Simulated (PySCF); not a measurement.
# Electron correlation in Po³⁺ (polonium, charge +3)

[Xe] 4f14 5d10 6s2 6p1, 2P determinant. All numbers are calculated (PySCF 2.14, the spin-free X2C one-electron Hamiltonian (Gaussian nucleus), in aug-cc-pwCVTZ-DK3). Frozen: [Xe] 4f14 5d10; 3 electrons correlated.

| level | correlation energy (mhartree) |
| --- | --- |
| CCSD | -38.67 |
| (T) | -0.36 |
| CCSD(T) | -39.03 |

Diagnostics: T1 = 0.0051, D1 = 0.0117, largest double amplitude 0.071.

Spin-orbit coupling, absent here, splits the open shell strongly.

Cost of the coupled-cluster step: about 16 core-seconds, for 3 correlated electrons.

Iterations:

```
CC2 = 0
CCSD nocc = (np.int64(2), np.int64(1)), nmo = (86, 86)
frozen orbitals [[0, 1, 2, 3, 4, 5, 6, 7, 8, 9, 10, 11, 12, 13, 14, 15, 16, 17, 18, 19, 20, 21, 22, 23, 24, 25, 26, 27, 28, 29, 30, 31, 32, 33, 34, 35, 36, 37, 38], [0, 1, 2, 3, 4, 5, 6, 7, 8, 9, 10, 11, 12, 13, 14, 15, 16, 17, 18, 19, 20, 21, 22, 23, 24, 25, 26, 27, 28, 29, 30, 31, 32, 33, 34, 35, 36, 37, 38]]
max_cycle = 100
direct = 0
conv_tol = 1e-08
conv_tol_normt = 1e-06
diis_space = 8
diis_start_cycle = 0
Init t2, MP2 energy = -0.0308328625649014
Init E_corr(UCCSD) = -0.0308328625649846
cycle = 1  E_corr(UCCSD) = -0.0363750369300852  dE = -0.00554217437  norm(t1,t2) = 0.0293563
cycle = 2  E_corr(UCCSD) = -0.0379149447492491  dE = -0.00153990782  norm(t1,t2) = 0.0100052
cycle = 3  E_corr(UCCSD) = -0.0386802693286089  dE = -0.000765324579  norm(t1,t2) = 0.00372989
cycle = 4  E_corr(UCCSD) = -0.0386699472995779  dE = 1.0322029e-05  norm(t1,t2) = 0.000322924
cycle = 5  E_corr(UCCSD) = -0.0386715969189639  dE = -1.64961939e-06  norm(t1,t2) = 3.26762e-05
cycle = 6  E_corr(UCCSD) = -0.0386714085172117  dE = 1.88401752e-07  norm(t1,t2) = 3.33832e-06
cycle = 7  E_corr(UCCSD) = -0.0386714659580008  dE = -5.74407891e-08  norm(t1,t2) = 4.84462e-07
cycle = 8  E_corr(UCCSD) = -0.0386714554494793  dE = 1.05085215e-08  norm(t1,t2) = 8.57913e-08
cycle = 9  E_corr(UCCSD) = -0.0386714554672134  dE = -1.77341405e-11  norm(t1,t2) = 1.5111e-08
UCCSD converged
E(UCCSD) = -22187.45478917945  E_corr = -0.0386714554672134
UCCSD(T) correction = -0.000358407949062174
```
